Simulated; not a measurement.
Input (CCSD(T)/def2-TZVPPD):
A basis named .json is the Basis Set Exchange file of that set.

Input:
```yaml
crystal:
  periodic: [false, false, false]
  atoms:
    - {symbol: C, position_ang: [0.01425900, -0.00055452, -0.74078245]}
    - {symbol: O, position_ang: [0.00715209, 0.00561026, 0.56769156]}
    - {symbol: H, position_ang: [0.88752270, 0.26011238, 0.88741297]}
    - {symbol: H, position_ang: [-1.03029347, -0.30166734, -0.98425072]}
basis:
  gaussian:
    orbitals: def2-TZVPPD.json
magnetization: {spin_polarized: true, initial_magnetization: 2}
correlation: {method: ccsd_t, electrons: outside_noble_gas}
```

Output:

```
Functional definition: HF
integrals: 0.24 GiB planned
657 factors; integrals over basis functions are off by at most 1.3e-3 eV
mean field: 0.22 GiB planned
mean field evaluation 1: about -3095.1742 eV, gradient 1.7e1 eV
mean field evaluation 2: about -3095.1764 eV, gradient 1.7e1 eV
mean field evaluation 4: about -3096.8750 eV, gradient 3.6e0 eV
mean field evaluation 8: about -3097.0743 eV, gradient 1.1e-1 eV
mean field evaluation 16: about -3096.8731 eV, gradient 3.6e0 eV
mean field evaluation 32: about -3092.7933 eV, gradient 7.1e-2 eV
mean field -3097.07456336 eV, -113.8153909311 hartree, gradient 1.2e-6 eV, S^2 2.011167; 0 other end points of the search recorded, 0 dependent functions left out
2 core orbitals not correlated
reference -3097.07456336 eV, -113.8153909311 hartree; 7, 5 occupied and 102, 104 virtual orbitals, 657 factors
second order -9.66889514 eV of doubles, -0.00000000 eV of singles
coupled cluster: 0.62 GiB planned
cycle   1  -9.79976586 eV  change   -1.3e-1 eV  update   7.1e-2
cycle   2  -10.04976053 eV  change   -2.5e-1 eV  update   2.3e-2
cycle   3  -10.12535904 eV  change   -7.6e-2 eV  update   1.6e-2
cycle   4  -10.11784286 eV  change    7.5e-3 eV  update   5.8e-3
cycle   5  -10.11925389 eV  change   -1.4e-3 eV  update   2.5e-3
cycle   6  -10.11980899 eV  change   -5.6e-4 eV  update   7.1e-4
cycle   7  -10.11967500 eV  change    1.3e-4 eV  update   2.7e-4
cycle   8  -10.11974605 eV  change   -7.1e-5 eV  update   1.2e-4
cycle   9  -10.11974530 eV  change    7.5e-7 eV  update   4.8e-5
cycle  10  -10.11972416 eV  change    2.1e-5 eV  update   2.0e-5
cycle  11  -10.11974071 eV  change   -1.7e-5 eV  update   9.1e-6
cycle  12  -10.11973956 eV  change    1.1e-6 eV  update   3.6e-6
perturbative correction -0.36283385 eV, -0.0133338980 hartree
Total energy: -3107.55713678 eV, -114.2006183987 hartree
```

This state (charge 0, triplet) is run at the relaxed geometry of the species with charge 0 and multiplicity 1, and is a spin state other than that species' own.
